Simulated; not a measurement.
Input (CCSD(T)/def2-SVPD):

Input:
```yaml
crystal:
  periodic: [false, false, false]
  atoms:
    - {symbol: Sn, position_ang: [-0.00000000, -0.00000000, -0.03464737]}
    - {symbol: H, position_ang: [0.00000000, 0.00000000, 1.73236848]}
basis:
  gaussian:
    orbitals: def2-SVPD
total_charge: 1
magnetization: {spin_polarized: false}
correlation: {method: ccsd_t, electrons: outside_noble_gas}
output: {forces: true}
```

Output:

```
Functional definition: HF
integrals: 0.01 GiB planned
505 factors; integrals over basis functions are off by at most 3.1e-4 eV
mean field: 0.07 GiB planned
mean field evaluation 1: about -5813.3553 eV, gradient 8.3e0 eV
mean field evaluation 2: about -5813.3569 eV, gradient 8.3e0 eV
mean field evaluation 4: about -5813.7272 eV, gradient 4.3e-1 eV
mean field evaluation 8: about -5813.7289 eV, gradient 4.7e-5 eV
mean field evaluation 16: about -5813.7289 eV, gradient 5.6e-7 eV
mean field -5813.72885832 eV, -213.6505948564 hartree, gradient 5.6e-7 eV, S^2 0.000000; 0 other end points of the search recorded, 0 dependent functions left out
9 core orbitals not correlated
reference -5813.72885832 eV, -213.6505948564 hartree; 2, 2 occupied and 29, 29 virtual orbitals, 505 factors
densities: 0.07 GiB planned
second order -1.35520848 eV of doubles, -0.00000000 eV of singles
coupled cluster: 0.06 GiB planned
cycle   1  -1.70130452 eV  change   -3.5e-1 eV  update   5.8e-2
cycle   2  -1.88013326 eV  change   -1.8e-1 eV  update   2.4e-2
cycle   3  -1.88372919 eV  change   -3.6e-3 eV  update   4.7e-3
cycle   4  -1.88474183 eV  change   -1.0e-3 eV  update   8.7e-4
cycle   5  -1.88460512 eV  change    1.4e-4 eV  update   2.5e-4
cycle   6  -1.88449535 eV  change    1.1e-4 eV  update   7.1e-5
cycle   7  -1.88453963 eV  change   -4.4e-5 eV  update   1.9e-5
cycle   8  -1.88453477 eV  change    4.9e-6 eV  update   5.9e-6
cycle   9  -1.88453066 eV  change    4.1e-6 eV  update   1.8e-6
perturbative correction -0.02373124 eV, -0.0008721068 hartree
the calculation of the forces begins
Total energy: -5815.63712022 eV, -213.7207221875 hartree
Atom 0 at    -0.000000    -0.000000    -0.034647 Å, force    -0.000000    -0.000000    -0.100586 eV/Å
Atom 1 at     0.000000     0.000000     1.732368 Å, force     0.000000    -0.000000     0.100586 eV/Å
Dipole moment:     0.000000    -0.000000    -0.011357 e Å
```
